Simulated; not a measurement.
`C#C[SiH2]S` + NH₃ → `N[SiH2]S` + acetylene  (ligand exchange at the Si–C bond)

Computed with an electronic-structure code on PBE0-D4/def2-TZVP structures; ΔE is electronic, products minus reactants. CCSD(T)/CBS is the MP2 limit (def2-TZVPP, def2-QZVPP) plus CCSD(T) − MP2 in def2-TZVPP, frozen cores. This one scheme is used for every species. Functionals use def2-TZVPP. B3LYP here is the variant with VWN-RPA as its local correlation; programs differ in this. HSE06 is defined as in plane-wave codes. One conformer a species, not always the lowest.

```tsv
level	ΔE (kcal/mol)	difference from CCSD(T)/CBS
revPBE-D4	-2.3	1.6
r2SCAN-D4	-3.5	0.4
B3LYP-D4	-3.9	0.0
r2SCANh-D4	-3.7	0.2
HSE06-D4	-3.2	0.7
BHLYP-D4	-4.7	-0.8
CAM-B3LYP-D4	-5.2	-1.3
ωB97M-V	-4.7	-0.8
PBE-QIDH	-3.7	0.2
B3LYP	-4.2	-0.3
HSE06	-3.5	0.4
BHLYP	-5.1	-1.2
RPA@PBE/def2-TZVPP	-2.8	1.1
MP2/def2-SVP	-3.1	0.8
CCSD(T)/def2-SVP	-3.0	0.9
MP2/def2-QZVPP	-3.4	0.5
CCSD(T)/CBS	-3.9	0
```

Q: What do rigid-rotor, harmonic-oscillator terms from PBE0-D4/def2-TZVP frequencies (298.15 K, 1 bar) make of the CCSD(T)/CBS value? (Best estimate.)

A: the program gave: ΔZPE = -0.5 kcal/mol, ΔH = -4.5 kcal/mol, ΔS = -3 J/(mol·K), ΔG = -4.3 kcal/mol.

Largest T1 diagnostic among the species: 0.013.

Leaving LDA and LC-ωPBE aside and taking each functional with its dispersion term where it has one, the values spread over 2.9 kcal/mol, from CAM-B3LYP-D4 to revPBE-D4. LDA lies −1.9 kcal/mol from PBE without D4. In def2-TZVPP, CCSD(T) changes the Hartree–Fock value by +2.1 kcal/mol (the triples alone add +0.5 kcal/mol) and MP2 changes it by +2.4 kcal/mol.

CCSD(T)/CBS has its own doubt, a few kJ/mol and more with outer-core shells, so smaller differences from it don't rank the levels.

Wall-clock times of runs on species here (4 to 8 atoms): CCSD(T)/def2-SVP single point (4 runs), 0.25 to 2.6 s each; CAM-B3LYP-D4/def2-TZVPP single point (4 runs), 0.4 to 4.1 s each; wB97M-V/def2-TZVPP single point (4 runs), 1.1 to 13 s each; PBE0-D4/def2-TZVP vibrational analysis (4 runs), 6 s to 2 min each. They ran on 2 threads of AMD EPYC 7R13 or Arm Neoverse V1 (where recorded). Some hosts were shared, so the times are rough. The program was a development build.
